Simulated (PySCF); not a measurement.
Gas-phase reaction: 2 InH3 + 2 CH3NH2 + C4H8 (1-butene) = 2 In(CH3)3.NH3

Computed with PySCF and rigid-rotor harmonic-oscillator thermochemistry at 1 bar. S°(298 K) at PBE0/def2-TZVP differs from the NASA 1993 table for C4H8 (1-butene) (-15 J/mol/K); whether the harmonic model or the table's entry is off was not settled. † marks an energy on the PBE0/def2-TZVP geometry and frequencies. MP2 and CCSD(T) freeze the core. All species are closed-shell singlets. B3LYP is the form with VWN-RPA correlation. In: scalar-relativistic def2 core potential, no spin-orbit coupling. Adducts (In(CH3)3.NH3) have no counterpoise correction, and HF, PBE, BLYP, B3LYP and PBE0 lack dispersion. InH3, In(CH3)3.NH3: computed as isolated molecules; such fragments, hydroxides, amides, oligomers or adducts are transient or little studied in the gas. MP2 isn't extrapolated to the basis-set limit; its ΔH°(298 K) is -405.5 kJ in def2-SVP and -475.0 kJ in def2-TZVPP. CCSD(T) isn't extrapolated to the basis-set limit. The harmonic model lacks anharmonicity and excited electronic states, which grow with temperature; levels with a mode under 35 cm⁻¹ are left out. Internal rotation in CH3NH2, C4H8 (1-butene) is treated as a harmonic vibration of one conformer, which makes the entropy rough. Soft modes under 120 cm⁻¹ make the harmonic entropy rough for In(CH3)3.NH3.

ΔH° and ΔS° at 298 K: B3LYP/def2-TZVP† -336 kJ, -317 J/K; CCSD(T)/def2-SVP† -364 kJ, -317 J/K; M06-2X/def2-TZVP† -432 kJ, -317 J/K; MP2/def2-TZVPP† -475 kJ, -317 J/K.

Task: With the heat capacities included, give log10 K (1 bar) at 500, 1000, 1200, 1400, 2000 K from B3LYP/def2-TZVP†, CCSD(T)/def2-SVP†, M06-2X/def2-TZVP†, MP2/def2-TZVPP†.

Result: 
| T (K) | B3LYP/def2-TZVP† | CCSD(T)/def2-SVP† | M06-2X/def2-TZVP† | MP2/def2-TZVPP† |
|---|---|---|---|---|
| 500 | 18.9 | 21.9 | 29.0 | 33.5 |
| 1000 | 2.6 | 4.1 | 7.7 | 9.9 |
| 1200 | 0.1 | 1.3 | 4.3 | 6.1 |
| 1400 | -1.7 | -0.7 | 1.9 | 3.5 |
| 2000 | -4.8 | -4.1 | -2.3 | -1.2 |
